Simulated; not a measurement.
`CCC(CC(C)C(=O)OC)C(=O)OC`. Total charge 0; triplet. Geometry PBE-D4/def2-SVP, that of the neutral singlet; atoms count from 1.

```
atom    x (Å)    y (Å)    z (Å)
  C1   1.7546   0.7131  -1.5440
  C2   0.3358   0.2909  -1.9319
  C3  -0.3383  -0.7011  -0.9461
  C4  -0.3769  -0.2113   0.5091
  C5  -1.0604   1.1594   0.7152
  C6  -2.5579   1.1480   0.4083
  C7  -0.8060   1.6208   2.1440
  O8  -1.6319   1.6922   3.0338
  O9   0.5057   1.9375   2.3191
 C10   0.8729   2.3320   3.6450
 C11   0.3926  -2.0347  -1.0158
 O12   1.2395  -2.4277  -0.2344
 O13   0.0111  -2.7396  -2.1131
 C14   0.6993  -3.9802  -2.3112
 H15   2.4236  -0.1622  -1.4174
 H16   1.7731   1.2772  -0.5894
 H17   2.1960   1.3661  -2.3231
 H18  -0.3144   1.1873  -2.0240
 H19   0.3373  -0.1802  -2.9371
 H20  -1.3662  -0.8870  -1.3217
 H21  -0.9001  -0.9679   1.1320
 H22   0.6607  -0.1718   0.8939
 H23  -0.5466   1.9006   0.0655
 H24  -3.0069   2.1483   0.5631
 H25  -3.0870   0.4431   1.0802
 H26  -2.7503   0.8448  -0.6397
 H27   1.9413   2.6080   3.5985
 H28   0.2630   3.1929   3.9859
 H29   0.7230   1.4987   4.3617
 H30   0.2633  -4.4332  -3.2194
 H31   0.5628  -4.6517  -1.4395
 H32   1.7873  -3.8123  -2.4473
```

At PBE0-D4/def2-SVP a singlet of charge 0 lies 5.15 eV below the triplet at the same geometry.

**Question.** Estimate the Mulliken populations of the heavy atoms from the PBE0/def2-SVP orbitals of the program.

**Answer.** 
| atom | charge (e) | spin (α − β) |
| --- | --- | --- |
| C1 | -0.10 | 0.00 |
| C2 | -0.06 | 0.03 |
| C3 | -0.09 | 0.07 |
| C4 | -0.04 | 0.00 |
| C5 | -0.17 | 0.00 |
| C6 | -0.02 | 0.00 |
| C7 | 0.25 | 0.00 |
| O8 | -0.25 | 0.00 |
| O9 | -0.35 | 0.00 |
| C10 | 0.11 | 0.00 |
| C11 | 0.08 | 0.71 |
| O12 | -0.07 | 0.96 |
| O13 | -0.35 | 0.14 |
| C14 | 0.10 | 0.00 |
Mulliken values depend strongly on the basis.

**Question.** Where does the spin sit?

**Answer.** Summed by element: C 0.81, O 1.11, H 0.08, of 2 unpaired in all. Largest on single atoms: O12 0.96, C11 0.71, O13 0.14.

**Question.** And the Mayer bond orders between heavy atoms (over 0.3)?

**Answer.** C1–C2 1.08 (1.53 Å); C2–C3 1.02 (1.55 Å); C3–C4 1.03 (1.54 Å); C3–C11 0.98 (1.52 Å); C4–C5 1.04 (1.55 Å); C5–C6 1.06 (1.53 Å); C5–C7 0.94 (1.52 Å); C7–O8 2.06 (1.22 Å); C7–O9 1.16 (1.36 Å); O9–C10 0.91 (1.43 Å); C11–O12 1.39 (1.22 Å); C11–O13 1.07 (1.36 Å); O13–C14 0.94 (1.43 Å).
